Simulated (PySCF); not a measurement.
**Cf⁸⁴⁺: ionisation energy**

Cf⁸⁴⁺ [Ne] 3s2 3p2 [3p1/2^2, M_J = 0] → Cf⁸⁵⁺ [Ne] 3s2 3p1 [3p1/2^1, M_J = 1/2], as a difference of total energies. Computed with PySCF 2.14 in an uncontracted even-tempered set (17 s from 36 bohr⁻², ratio 2.4; 15 p from 47 bohr⁻², ratio 2.4; 4 d from 160 bohr⁻², ratio 2.6; 4 f from 230 bohr⁻², ratio 2.6), with the two-component X2C-1e Hamiltonian. Correlated levels: 1s2 frozen; the 50 highest virtual spinors dropped. "Screened" scales the spin-orbit matrix elements by Boettger's factors to mimic the two-electron term; Breit and QED terms are absent.

```
                    method  ionisation energy (eV)
           GHF (spin-free)                 12410.2
          GMP2 (spin-free)                 12411.2
 GHF (screened spin-orbit)                 13467.8
GMP2 (screened spin-orbit)                 13469.6
```

Breit and QED terms and the two-electron picture change are absent.

The spin-free rows relax to the high-spin LS determinant and lack the spin-orbit shift.

The labels give the starting determinants; with spin-orbit coupling the two ends relaxed to ⟨J²⟩ = 0.00, ⟨L²⟩ = 1.40, ⟨S²⟩ = 1.40 and ⟨J²⟩ = 0.75, ⟨L²⟩ = 2.10, ⟨S²⟩ = 0.85.

For comparison: 13450 ± 200 eV (theoretical estimate listed by NIST; NIST Atomic Spectra Database, ionization energies).
